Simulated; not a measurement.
The dubnium ion Db3+, configuration [Rn] 5f14 6d2. All-electron calculation, scalar-relativistic Kohn-Sham, HCTH/407, spin-polarised, spherical densities, finite nucleus; open shells are filled with parallel spins first (spin-orbit coupling, left out, can overturn this in heavy ions); Fermi nuclear charge, rms radius 5.96 fm (estimated from 0.836 A^(1/3) + 0.57 fm). Program: a radial shooting solver on a logarithmic mesh with Libxc functionals.

Local quantities along the radius. ELF = 1/(1 + alpha^2) is the electron localisation function; alpha = (tau - tau_W)/tau_unif compares the Pauli kinetic energy density with that of the uniform gas (summed over spins); s = |grad rho|/(2 (3 pi^2)^(1/3) rho^(4/3)) is the reduced gradient; -r V(r) is the screened charge that the Kohn-Sham potential of spin up presents (atomic units). tau is taken from the large components.

r (bohr)	ELF	alpha	s	-r V(r)
0.001411	0.999	0.02477	0.8362	103.8
0.001928	0.999	0.03342	0.7631	103.4
0.002634	0.998	0.04839	0.7204	102.9
0.00357	0.994	0.07570	0.7066	102.1
0.004877	0.982	0.1339	0.7197	101.1
0.006663	0.933	0.2686	0.7539	99.82
0.00903	0.749	0.5787	0.7757	98.17
0.01234	0.429	1.154	0.6879	95.99
0.01685	0.347	1.373	0.4350	93.28
0.02284	0.558	0.8892	0.2857	89.97
0.0312	0.745	0.5850	0.3430	85.75
0.04263	0.647	0.7389	0.4634	80.64
0.05777	0.364	1.322	0.3937	74.71
0.07893	0.513	0.9751	0.1955	67.71
0.1078	0.695	0.6629	0.3247	59.82
0.1461	0.400	1.224	0.4099	51.49
0.1996	0.489	1.023	0.1590	42.65
0.2727	0.704	0.6486	0.3492	33.98
0.3696	0.354	1.349	0.5217	26.24
0.505	0.505	0.9891	0.2146	19.26
0.6899	0.613	0.7947	0.3817	13.28
0.935	0.464	1.075	0.4895	8.918
1.277	0.519	0.9620	0.5961	6.165
1.745	0.453	1.098	0.9683	4.701
2.365	0.199	2.006	1.644	3.955
3.231	0.045	4.584	3.303	3.347
4.414	0.005	14.77	7.878	3.469
5.982	0.000	98.50	29.61	3.388

On this mesh the ELF has minima near r = 0.014, 0.058, 0.17, 0.43, 0.94 bohr, which separate the shells, and maxima near 0.031 (0.75), 0.11 (0.69), 0.27 (0.70), 0.59 (0.64), 1.5 (0.52).

Time and hardware: the calculation behind this took 0.53 s of wall time on one thread (processor not recorded).
